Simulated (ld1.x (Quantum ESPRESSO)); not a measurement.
## PBE TM dataset for Ag, fully relativistic all-electron reference.

ld1.x (Quantum ESPRESSO) 7.5 input, shortened:

```
&input
   title='Ag', zed=47., rel=2, dft='PBE', iswitch=3,
   config='[Kr] 4d10 4f-2 5s1 5p0', rel_dist='average'
 /
 &inputp
   pseudotype=2, tm=.true., lloc=2,
   nlcc=.true., new_core_ps=.true.
 /
4
5S  1  0   1.00   0.00  2.10  2.10  0.0
4P  2  1   6.00   0.00  0.90  0.90  0.0
4F  4  3  -2.00   0.35  2.20  2.20  0.0
4D  3  2  10.00   0.00  1.05  1.05  0.0
 &test
   configts(1)='4p6 4d10 5s1 5p0'
 /
```

Open shells are filled in proportion to 2j + 1 (rel_dist='average').

Question: Does the generator finish with these settings?

Answer: Yes, a potential is produced.

Question: Estimate the cutoffs (Ry, on a coarse ladder) from which the occupation-weighted sum of valence levels, in a spherical-Bessel basis at the reference potential, stays within 10 and 1 mRy of its value at 400 Ry.

Answer: 160 Ry and 260 Ry.

Question: What does a ghost test show?

Answer: Ghost state, extra bound levels that the all-electron valence spectrum of the same l lacks: s at -163.3 eV. A true bound ghost makes a file unfit for plane-wave use.

Question: Which valence shell sets the plane-wave cutoff?

Answer: 4p: its level needs 180 Ry to come within 1 mRy, against 90 Ry for 4d.

Question: Tests: 4p6 4d10 5s0 5p0; 4p6 4d9 5s0 5p0; 4p6 4d8 5s0 5p0; 4p6 4d7 5s0 5p0; 4p6 4d9 5s1 5p0; 4p5 4d10 5s1 5p0; 4p6 4d10 5s0.5 5p0. Which has the largest error in its energy relative to the reference configuration, and how large is it?

Answer: 4p6 4d8 5s0 5p0, with +23 meV (all-electron minus pseudo) on +66.07 eV.

Time and hardware: the calculation behind this took 1.6 s on one thread (processor not recorded).
